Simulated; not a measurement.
C₁₀H₈CrO₄⁻, that is Cr(C6H5OMe)(CO)3 with one electron more. Charge -1, multiplicity 2. Geometry PBE-D4/def2-SVP, that of the neutral singlet; atoms count from 1.

```
atom   x (Å)   y (Å)   z (Å)
 Cr1   0.048  -0.956  -0.434
  C2   0.116   1.250   0.079
  O3   1.081   2.001   0.650
  C4   1.188   2.015   2.069
  C5   0.225   1.072  -1.336
  C6  -0.752   0.309  -2.029
  C7  -1.851  -0.277  -1.337
  C8  -1.908  -0.154   0.076
  C9  -0.943   0.615   0.795
 H10   2.074   2.633   2.303
 H11   1.343   0.991   2.469
 H12   0.293   2.472   2.545
 H13   1.086   1.513  -1.853
 H14  -0.644   0.157  -3.112
 H15  -2.585  -0.891  -1.874
 H16  -2.705  -0.663   0.637
 H17  -1.008   0.682   1.887
 C18   1.690  -1.034   0.367
 O19   2.732  -1.057   0.897
 C20   0.666  -2.056  -1.756
 O21   1.053  -2.756  -2.609
 C22  -0.437  -2.455   0.490
 O23  -0.762  -3.412   1.079
```

The highest occupied level of the charge -1 doublet lies above zero (up to 2.09 eV). By energy differences it is unbound by 0.51 eV (vertical, against the charge 0 singlet, at PBE0-D4/def2-SVP) and held by the finite basis.

Question: Estimate the Mulliken populations from the PBE0/def2-SVP orbitals of the program.

Answer: 
| atom | charge (e) | spin (α − β) | d electrons |
| --- | --- | --- | --- |
| Cr1 | -0.62 | -0.17 | 5.24 |
| C2 | 0.22 | -0.08 | – |
| O3 | -0.35 | 0.00 | – |
| C4 | 0.12 | 0.00 | – |
| C5 | -0.04 | 0.33 | – |
| C6 | -0.03 | 0.23 | – |
| C7 | 0.04 | -0.09 | – |
| C8 | -0.04 | 0.32 | – |
| C9 | -0.08 | 0.25 | – |
| H10 | 0.03 | 0.00 | – |
| H11 | 0.06 | 0.00 | – |
| H12 | 0.02 | 0.01 | – |
| H13 | -0.02 | -0.02 | – |
| H14 | -0.01 | -0.01 | – |
| H15 | -0.01 | 0.00 | – |
| H16 | -0.01 | -0.02 | – |
| H17 | -0.03 | -0.01 | – |
| C18 | 0.09 | 0.13 | – |
| O19 | -0.21 | 0.04 | – |
| C20 | 0.12 | 0.03 | – |
| O21 | -0.19 | 0.01 | – |
| C22 | 0.12 | 0.04 | – |
| O23 | -0.20 | 0.01 | – |
Mulliken values depend strongly on the basis.

Question: Where does the spin sit?

Answer: Summed by element: Cr -0.17, C 1.17, O 0.06, H -0.06, of 1 unpaired in all. Largest on single atoms: C5 0.33, C8 0.32, C9 0.25.

Question: And the Mayer bond orders between heavy atoms (over 0.3)?

Answer: Cr1–C2 0.34 (2.27 Å); Cr1–C5 0.39 (2.23 Å); Cr1–C6 0.40 (2.19 Å); Cr1–C7 0.45 (2.21 Å); Cr1–C8 0.40 (2.18 Å); Cr1–C9 0.38 (2.23 Å); Cr1–C18 1.37 (1.83 Å); Cr1–C20 1.35 (1.83 Å); Cr1–C22 1.36 (1.83 Å); C2–O3 1.10 (1.35 Å); C2–C5 1.15 (1.43 Å); C2–C9 1.17 (1.43 Å); O3–C4 0.96 (1.42 Å); C5–C6 1.01 (1.42 Å); C6–C7 1.20 (1.42 Å); C7–C8 1.15 (1.42 Å); C8–C9 0.98 (1.43 Å); C18–O19 2.15 (1.17 Å); C20–O21 2.19 (1.17 Å); C22–O23 2.18 (1.17 Å).
